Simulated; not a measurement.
Values are calculated unless marked as measured or tabulated.
All-electron atom: N I in [He] 2s2 2p3. Level of theory: scalar-relativistic Kohn-Sham, PBE, spin-unpolarised, spherical densities, point nucleus (a radial shooting solver on a logarithmic mesh with Libxc functionals).

Unscreened Slater integrals over Kohn-Sham orbitals (hartree).

\begin{tabular}{lr}
integral & value \\ \hline
F0(2p,2p) & 0.63092 \\
F2(2p,2p) & 0.27806 \\
F0(2p,2s) & 0.65804 \\
G1(2p,2s) & 0.39882 \\
F0(2p,1s) & 0.92699 \\
G1(2p,1s) & 0.088283 \\
F0(2s,2s) & 0.69080 \\
F0(2s,1s) & 0.98443 \\
G0(2s,1s) & 0.069205 \\
F0(1s,1s) & 4.1065 \\
\end{tabular}

Derived for the open shells (J is the average intra-shell exchange parameter used in DFT+U). 2p: J = F2/5 = 0.05561 hartree.

Timing: the calculation behind this took 0.05 s of wall time on one thread (processor not recorded).
